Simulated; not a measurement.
Starting geometry of a relaxation: RuH4, multiplicity 3.

```xyz
5

Ru     0.0465     0.0042     0.0724
H     -0.0314     0.0022     1.7347
H      1.6478    -0.0071    -0.5796
H     -0.8289     1.4535    -0.6328
H     -0.8340    -1.4528    -0.5947
```
Charge 0, spin multiplicity 3.

Calculation: PBE0/def2-TZVP with def2 ECPs, unrestricted as run.

After 20 energy evaluations the energy has fallen by 55.3 kcal/mol and it rearranges, and the centre is four-coordinate with largest angles of 173° and 160°, with a short H···H contact of 0.84 Å; an H2 unit (H2–H5 0.84 Å) sits side-on at Ru1. Against the intended bonding: Newly counted as bonds: H2–H5 (2.86 → 0.84 Å). The end point (Cs): minimum.

Final distances Ru1–H2 1.776 Å, Ru1–H3 1.567 Å, Ru1–H4 1.627 Å, Ru1–H5 1.831 Å; angles at Ru1 27, 69, 91, 96, 160, 173°.

At this level the state lies 4.79 kcal/mol above the end found at multiplicity 1. At the end point <S²> = 2.01. Spin–orbit coupling is left out, which matters for heavy atoms. Bonds are judged by distance (1.2 times the sum of covalent radii, 1.32 for bridging hydrogen, 1.5 where pieces are held stiffly; atoms across a flat four-ring of two O, N, S or halogen bridges, and doubly bridged s-block atoms, are not joined).
